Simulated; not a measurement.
The rhenium ion Re14+, 61 electrons, occupied as [Kr] 4d10 4f12.75 5s2 5f0.25 (fractional occupations, a model configuration). All-electron calculation, Dirac Kohn-Sham, PBEsol, spin-unpolarised, spherical densities, point nucleus; open shells fill j = l - 1/2 first. Program: a radial shooting solver on a logarithmic mesh with Libxc functionals.

Normalised radial functions P(r) = r R(r) (large component), r in bohr:

| r | 5p1/2 | 5f5/2 |
|---|---|---|
| 0.00117 | 0.0098 | 0.0000 |
| 0.001547 | 0.0133 | 0.0000 |
| 0.002048 | 0.0182 | 0.0000 |
| 0.002709 | 0.0253 | 0.0000 |
| 0.003585 | 0.0356 | 0.0000 |
| 0.004743 | 0.0503 | 0.0000 |
| 0.006275 | 0.0715 | 0.0000 |
| 0.008303 | 0.1011 | 0.0000 |
| 0.01099 | 0.1413 | 0.0001 |
| 0.01442 | 0.1909 | 0.0002 |
| 0.01908 | 0.2497 | 0.0006 |
| 0.02525 | 0.3053 | 0.0015 |
| 0.0334 | 0.3349 | 0.0039 |
| 0.0442 | 0.3023 | 0.0096 |
| 0.05848 | 0.1701 | 0.0228 |
| 0.07737 | -0.0684 | 0.0510 |
| 0.1024 | -0.3408 | 0.1055 |
| 0.1355 | -0.4747 | 0.1984 |
| 0.1792 | -0.2857 | 0.3313 |
| 0.2371 | 0.2105 | 0.4770 |
| 0.3138 | 0.6514 | 0.5676 |
| 0.4151 | 0.5558 | 0.5116 |
| 0.5493 | -0.1508 | 0.2480 |
| 0.7268 | -0.9520 | -0.2011 |
| 0.9616 | -1.2195 | -0.6927 |
| 1.272 | -0.8526 | -0.9634 |
| 1.684 | -0.3357 | -0.8229 |
| 2.228 | -0.0672 | -0.4214 |
| 2.947 | -0.0057 | -0.1142 |
| 3.9 | -0.0002 | -0.0136 |

5p1/2 (empty): eigenvalue -299.23 eV, 3 radial nodes at r = 0.0721, 0.213, 0.523 bohr, <r> = 0.976 bohr, 90 % of the charge inside 1.38 bohr. 5f5/2: eigenvalue -161.53 eV, 1 radial node at r = 0.648 bohr, <r> = 1.40 bohr, 90 % of the charge inside 2.03 bohr.

Cost: the calculation behind this took 0.17 s of wall time on one thread of Arm Neoverse V2. The host was shared with other jobs.
